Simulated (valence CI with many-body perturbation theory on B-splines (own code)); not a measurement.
Cn CVII: E2, M1, M2 decay

Method: relativistic CI+MBPT: four valence electrons over a frozen Dirac-Fock core [He], a basis of 11 s, 11 p, 10 d, 8 f, 5 g, 2 h functions for each j, with the one-electron correlation potential Σ1, the two-electron term Σ2, the three-electron term Σ3, Breit, model QED; selected CI, second order for the rest, scaled by the run's own slope (own B-spline code, finite nucleus).

The last digits are not significant, and no measured levels were compared; by estimate large intervals hold to a few tenths of a per cent, small ones and those within an open d or f shell to about a per cent. Among the levels kept, up to 1900 cm⁻¹ of a level comes from second order outside the variational space, and about a tenth of that is noise between levels of different J, which matters for small intervals. The start configuration was taken from a lighter ion of the sequence.

Lines 1 to 50 of 52 in falling wavelength, among levels below 44060 eV, chosen from the decays that carry over 1 % of a level's rate. Wavelengths and rates use the calculated energies. Electric multipoles are in the length gauge, E1 and E2 with the static RPA response of the core. S is in atomic units (e²a₀⁴ for E2 and M2, e²a₀⁶ for E3), for M1 in squared Bohr magnetons. Weak lines are less certain than strong ones. Lines between different terms over intervals too small for the method are left out, as are lines whose strength nearly cancels. The highest levels of a list are the least certain.

Levels are named by their leading jj configuration (3d3/2^4 stands for four electrons in 3d with j = 3/2), which in mixed levels can hold well under half, so a name can repeat and another be missing. Letters in brackets count levels of one name in rising energy.

| λ vac (Å) | Upper | Lower | Type | A (s⁻¹) | S (a.u.) |
| --- | --- | --- | --- | --- | --- |
| 1.106 | (2s 2p1/2 2p3/2^2) J=2 [a] | (2s 2p1/2^2 2p3/2) J=2 | M1 | 8.26e+12 | 2.07e+00 |
| 1.105 | (2s^2 2p1/2 2p3/2) J=1 | (2s^2 2p1/2^2) J=0 | M1 | 7.11e+12 | 1.07e+00 |
| 1.104 | (2s^2 2p1/2 2p3/2) J=2 | (2s^2 2p1/2^2) J=0 | E2 | 2.60e+11 | 1.90e-06 |
| 1.094 | (2s^2 2p3/2 3p1/2) J=1 | (2s^2 2p1/2 3p1/2) J=0 | M1 | 3.03e+12 | 4.41e-01 |
| 1.092 | (2s^2 2p3/2^2) J=2 | (2s^2 2p1/2 2p3/2) J=2 | M1 | 5.47e+12 | 1.32e+00 |
| 1.092 | (2s^2 2p3/2^2) J=2 | (2s^2 2p1/2 2p3/2) J=2 | E2 | 4.75e+11 | 3.29e-06 |
| 1.091 | (2s^2 2p3/2^2) J=2 | (2s^2 2p1/2 2p3/2) J=1 | M1 | 5.42e+12 | 1.31e+00 |
| 1.083 | (2s^2 2p3/2 3p1/2) J=2 | (2s^2 2p1/2 3p1/2) J=1 | M1 | 5.42e+12 | 1.28e+00 |
| 1.082 | (2s^2 2p3/2 3p1/2) J=1 | (2s^2 2p1/2 3p1/2) J=1 | M1 | 1.86e+12 | 2.62e-01 |
| 1.080 | (2s^2 2p3/2^2) J=0 | (2s^2 2p1/2 2p3/2) J=2 | E2 | 7.09e+11 | 9.33e-07 |
| 1.080 | (2s^2 2p3/2^2) J=0 | (2s^2 2p1/2 2p3/2) J=1 | M1 | 1.11e+13 | 5.20e-01 |
| 1.062 | (2s 2p1/2^2 4d3/2) J=1 | (2s 2p1/2^2 3s) J=1 | E2 | 1.15e+13 | 4.14e-05 |
| 1.054 | (2s 2p1/2^2 2p3/2) J=2 | (2s^2 2p1/2^2) J=0 | M2 | 7.04e+10 | 4.09e-07 |
| 1.049 | (2s 2p1/2^2 4f5/2) J=3 | (2s 2p1/2^2 3p1/2) J=1 | E2 | 2.21e+13 | 1.76e-04 |
| 1.046 | (2s^2 2p1/2 4f5/2) J=3 | (2s^2 2p1/2 3p1/2) J=1 | E2 | 2.22e+13 | 1.74e-04 |
| 0.6432 | (2s 2p1/2^2 3p1/2) J=0 | (2s 2p1/2^2 2p3/2) J=1 | M1 | 5.21e+12 | 5.14e-02 |
| 0.6390 | (2s^2 2p3/2 3p1/2) J=2 | (2s^2 2p3/2^2) J=0 | E2 | 4.77e+12 | 2.27e-06 |
| 0.6388 | (2s^2 2p3/2 3p1/2) J=1 | (2s^2 2p3/2^2) J=0 | M1 | 1.59e+12 | 4.60e-02 |
| 0.6382 | (2s^2 2p1/2 3p1/2) J=1 | (2s^2 2p1/2 2p3/2) J=2 | E2 | 1.43e+13 | 4.05e-06 |
| 0.6382 | (2s^2 2p1/2 3p1/2) J=1 | (2s^2 2p1/2 2p3/2) J=2 | M1 | 4.43e+12 | 1.28e-01 |
| 0.6379 | (2s^2 2p1/2 3p1/2) J=1 | (2s^2 2p1/2 2p3/2) J=1 | E2 | 1.43e+13 | 4.04e-06 |
| 0.6379 | (2s^2 2p1/2 3p1/2) J=1 | (2s^2 2p1/2 2p3/2) J=1 | M1 | 8.92e+11 | 2.57e-02 |
| 0.6377 | (2s 2p1/2^2 3p1/2) J=0 | (2s 2p1/2^2 2p3/2) J=2 | E2 | 2.86e+13 | 2.69e-06 |
| 0.6350 | (2s^2 2p3/2 3p1/2) J=2 | (2s^2 2p3/2^2) J=2 | E2 | 1.72e+13 | 7.92e-06 |
| 0.6350 | (2s^2 2p3/2 3p1/2) J=2 | (2s^2 2p3/2^2) J=2 | M1 | 2.28e+12 | 1.08e-01 |
| 0.6348 | (2s^2 2p3/2 3p1/2) J=1 | (2s^2 2p3/2^2) J=2 | E2 | 1.31e+13 | 3.63e-06 |
| 0.6348 | (2s^2 2p3/2 3p1/2) J=1 | (2s^2 2p3/2^2) J=2 | M1 | 4.05e+12 | 1.15e-01 |
| 0.6341 | (2s^2 2p1/2 3p1/2) J=0 | (2s^2 2p1/2 2p3/2) J=2 | E2 | 2.85e+13 | 2.61e-06 |
| 0.6338 | (2s^2 2p1/2 3p1/2) J=0 | (2s^2 2p1/2 2p3/2) J=1 | M1 | 5.12e+12 | 4.84e-02 |
| 0.5483 | (2s 2p1/2^2 3p3/2) J=2 | (2s 2p1/2^2 2p3/2) J=1 | E2 | 5.32e+12 | 1.18e-06 |
| 0.5443 | (2s 2p1/2^2 3p3/2) J=2 | (2s 2p1/2^2 2p3/2) J=2 | E2 | 1.28e+13 | 2.74e-06 |
| 0.5439 | (2s^2 2p1/2 3p3/2) J=2 | (2s^2 2p1/2 2p3/2) J=2 | E2 | 1.29e+13 | 2.73e-06 |
| 0.5438 | (2s^2 2p1/2 3p3/2) J=1 | (2s^2 2p1/2 2p3/2) J=2 | E2 | 9.21e+12 | 1.17e-06 |
| 0.5437 | (2s^2 2p1/2 3p3/2) J=2 | (2s^2 2p1/2 2p3/2) J=1 | E2 | 5.55e+12 | 1.18e-06 |
| 0.5436 | (2s^2 2p1/2 3p3/2) J=1 | (2s^2 2p1/2 2p3/2) J=1 | E2 | 9.28e+12 | 1.18e-06 |
| 0.4011 | (2s 2p1/2^2 4p3/2) J=2 | (2s 2p1/2^2 2p3/2) J=2 | E2 | 4.80e+12 | 2.23e-07 |
| 0.4009 | (2s^2 2p1/2 4p3/2) J=1 | (2s^2 2p1/2 2p3/2) J=2 | E2 | 3.33e+12 | 9.24e-08 |
| 0.4008 | (2s^2 2p1/2 4p3/2) J=2 | (2s^2 2p1/2 2p3/2) J=2 | E2 | 4.22e+12 | 1.95e-07 |
| 0.4008 | (2s^2 2p1/2 4p3/2) J=1 | (2s^2 2p1/2 2p3/2) J=1 | E2 | 3.22e+12 | 8.93e-08 |
| 0.3972 | (2s 2p1/2^2 4f7/2) J=3 | (2s 2p1/2^2 2p3/2) J=1 | E2 | 6.80e+13 | 4.20e-06 |
| 0.3951 | (2s 2p1/2^2 4f7/2) J=4 | (2s 2p1/2^2 2p3/2) J=2 | E2 | 8.17e+13 | 6.32e-06 |
| 0.3947 | (2s^2 2p1/2 4f7/2) J=4 | (2s^2 2p1/2 2p3/2) J=2 | E2 | 8.10e+13 | 6.24e-06 |
| 0.3946 | (2s^2 2p1/2 4f7/2) J=3 | (2s^2 2p1/2 2p3/2) J=1 | E2 | 7.01e+13 | 4.20e-06 |
| 0.3644 | (2s^2 2p1/2 3p3/2) J=2 | (2s^2 2p1/2^2) J=0 | E2 | 1.84e+13 | 5.27e-07 |
| 0.3644 | (2s^2 2p1/2 3p3/2) J=1 | (2s^2 2p1/2^2) J=0 | M1 | 5.04e+12 | 2.71e-02 |
| 0.3578 | (2s 2p1/2^2 3d3/2) J=2 | (2s^2 2p1/2^2) J=0 | E2 | 1.61e+14 | 4.21e-06 |
| 0.3508 | (2s 2p1/2^2 3d5/2) J=2 | (2s^2 2p1/2^2) J=0 | E2 | 2.60e+14 | 6.17e-06 |
| 0.2944 | (2s^2 2p3/2 3p1/2) J=2 | (2s^2 2p1/2^2) J=0 | E2 | 1.49e+12 | 1.47e-08 |
| 0.2941 | (2s^2 2p1/2 4p3/2) J=2 | (2s^2 2p1/2^2) J=0 | E2 | 7.14e+12 | 7.01e-08 |
| 0.2917 | (2s^2 2p1/2 4f5/2) J=2 | (2s^2 2p1/2^2) J=0 | E2 | 7.16e+13 | 6.75e-07 |

The run behind this took 3.1 min (wall time) on one thread of Arm Neoverse N1. The host was shared with other jobs, which can slow a run.
